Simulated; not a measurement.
Stepwise reaction of `O=C=[N][SnH2][N]=C=O` with hydrogen, as a gas-phase model of exchange steps in deposition or etching. ΔE in kJ/mol.

Program: an electronic-structure code. Geometries: PBE0-D4/def2-TZVP. ΔE: electronic, gas phase. CBS: MP2 limit from def2 TZ/QZ plus the TZ coupled-cluster correction, frozen cores. This one scheme is used for every species. DFT in def2-TZVPP. B3LYP here is the variant with VWN-RPA as its local correlation; programs differ in this. Elements past krypton have def2 core potentials. For Sn outer-core shells are correlated without core-valence functions, which leaves a few kJ/mol of doubt a bond. Each species was taken in one conformer, which may not be the lowest.

```
step                                   reaction  PBE-D4  B3LYP-D4  ωB97M-V  CCSD(T)/CBS
   2  `O=C=[N][SnH3]` + H₂ → `[SnH4]` + `N=C=O`    18.0      24.4     22.9         32.9
```

**Question.** Give the row of step 1, `O=C=[N][SnH2][N]=C=O` + H₂ → `O=C=[N][SnH3]` + `N=C=O`. (An estimate is asked.)

**Answer.** Computed: 
| step | reaction | PBE-D4 | B3LYP-D4 | ωB97M-V | CCSD(T)/CBS |
| --- | --- | --- | --- | --- | --- |
| 1 | `O=C=[N][SnH2][N]=C=O` + H₂ → `O=C=[N][SnH3]` + `N=C=O` | 20.8 | 26.2 | 24.5 | 34.6 |

**Question.** By hand: ΔE of the 2 steps together at CCSD(T)/CBS.

**Answer.** (34.6) + (32.9) = 67.5 kJ/mol, or 33.8 kJ/mol a step.

In ΔE the steps differ by no more than 1.7 kJ/mol. All are uphill at CCSD(T)/CBS. PBE-D4 differs from CCSD(T)/CBS by -14.9 to -13.8 kJ/mol a step. Only this route is followed, and other bonds may react first. Isolated molecules leave out the surface, adducts and barriers. Largest T1 diagnostic: 0.018.

Wall times of runs on species here (2 to 9 atoms): PBE0-D4/def2-TZVPP single point (5 runs), 0.05 to 3.1 s each; B3LYP-D4/def2-TZVPP single point (5 runs), 0.1 to 5.5 s each; wB97M-V/def2-TZVPP single point (5 runs), 0.15 to 12 s each; PBE0-D4/def2-TZVP vibrational analysis (5 runs), 0.15 s to 2.9 min each. They ran on 2 to 4 threads of AMD EPYC 7R13 or Arm Neoverse V2 (where recorded). Some hosts were shared, so the times are rough. The program was a development build.
